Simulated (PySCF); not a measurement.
Substituent effects on chemical shifts

Parent skeleton `[CH2:1]=[N:2][SiH2:3][N:4]([CH3:5])[SiH3:6]`; one hydrogen on atom 1 is replaced by X. Hydrogens on one atom are averaged.

[PySCF: geometry: GFN2-xTB; GIAO PBE0/pcSseg-1 shieldings; averaged over atoms made equivalent by symmetry, fast rotation or ring inversion; gas phase; non-relativistic Hamiltonian; single conformer]

Scale: TMS for 13C and 29Si and 1H; 15N against NH3 (reference shieldings calculated alike).

Parent (X = H): C1 173.9, N2 428.7, Si3 -29.8, N4 0.8, C5 34.1, Si6 -54.5, H(C1) 8.83, H(Si3) 5.26, H(C5) 2.89 ppm. Effects are Δδ = δ(X) − δ(H), positive for deshielding.

Known members:
| X | C1 | N2 | Si3 | N4 | C5 | Si6 | H(C1) | H(Si3) | H(C5) |
| --- | --- | --- | --- | --- | --- | --- | --- | --- | --- |
| COCH3 | -0.1 | -12.9 | -2.1 | +9.1 | +0.0 | +5.0 | -0.60 | +0.12 | +0.16 |
| CH3 | +3.1 | -50.7 | -18.9 | +11.4 | -0.9 | +4.0 | -0.20 | +0.05 | +0.19 |
| CH2CN | -7.1 | -31.8 | -4.2 | +13.4 | -0.6 | +5.3 | -0.31 | -0.10 | +0.19 |
| CHF2 | +3.2 | -26.1 | -9.5 | -3.1 | -1.1 | +5.7 | -0.05 | +0.13 | -0.08 |

Four more derivatives gave (Δδ, ppm):
```
compound     C1      N2    Si3     N4    C5   Si6  H(C1)  H(Si3)  H(C5)
       1  -12.4  -140.6   -2.9   -1.0  -0.4  +7.1  +0.09   -0.01  -0.09
       2  -10.1   +22.2   -6.8   +5.5  -1.9  -0.8  -0.51   +0.15  -0.11
       3   +3.4   -14.1   -4.7  +10.7  -1.0  +3.7  -0.11   +0.05  +0.22
       4   +7.6   -55.7  -16.5   -6.9  -0.4  +4.5  -0.19   +0.20  -0.09
```

Question: Their substituents are CH=NMe, CONH2, N=CH2, allyl. Which is which?

Answer: 1: X = N=CH2 (C=N/C=N/[SiH2]N(C)[SiH3]); 2: X = CONH2 (CN([SiH3])[SiH2]/N=C\C(N)=O); 3: X = CH=NMe (C/N=C/C=N/[SiH2]N(C)[SiH3]); 4: X = allyl (C=CC/C=N\[SiH2]N(C)[SiH3]).

Experimental scales use liquid or dissolved standards, which lie at an offset from isolated NH3 (liquid NH3: subtract about 20 ppm). Unscaled 15N shifts of sp2 nitrogen come out 20 to 40 ppm too high even then.

Cost: 9 timed runs behind this (PBE0/pcSseg-1 NMR shielding; inputs of 16 to 23 atoms) needed 40 s to 2.1 min of wall time each (median 1.7 min), on one thread of Arm Neoverse N1. The hosts were shared with other jobs, which can slow a run.
